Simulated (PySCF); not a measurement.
Molecule: SMILES Oc1ccccc1F, C6H5FO.

Geometry (Å), atoms numbered from 1 in this order:
```xyz
13

O     2.335   -0.040   -0.430
C     1.016   -0.261   -0.288
C     0.421   -1.403   -0.822
C    -0.949   -1.615   -0.671
C    -1.741   -0.694    0.013
C    -1.157    0.453    0.554
C     0.203    0.649    0.397
F     0.809    1.739    0.901
H     2.548    0.795    0.005
H     1.054   -2.115   -1.355
H    -1.401   -2.515   -1.095
H    -2.813   -0.863    0.129
H    -1.740    1.200    1.097
```

Geometry PBE0-D3(BJ)/def2-SVP throughout; GIAO in PySCF 2.14, gas phase, one conformer, non-relativistic; equivalent atoms averaged; basis pcSseg-1.

For orientation, PBE gives these shifts δ (against TMS at the same level): C7 156.5, C2 148.6, C4 127.2, C5 121.2, C6 116.6, C3 117.9, H13 6.94, H11 6.99, H12 6.71 ppm.

A run gave: C7 149.5, C2 141.9, C4 119.4, C5 113.8, C6 109.5, C3 110.4, H13 6.83, H11 6.80, H12 6.54 ppm (shifts δ (against TMS at the same level)).

Problem. Which functional was used in that run?
A. mPW1PW91
B. KT3
C. HF
D. KT2

Solution. D. C7 tells them apart best: KT2 gives 149.5, mPW1PW91 gives 156.8, KT3 gives 147.2, HF gives 153.8 ppm.

Wall times with 13 atoms in the input: HF/pcSseg-1 NMR shielding, 8.5 s; mPW1PW91/pcSseg-1 NMR shielding, 18 s; PBE/pcSseg-1 NMR shielding, 25 s; KT2/pcSseg-1 NMR shielding, 26 s; KT3/pcSseg-1 NMR shielding, 26 s. They ran on one thread (processor not recorded). This isn't a like-for-like benchmark.
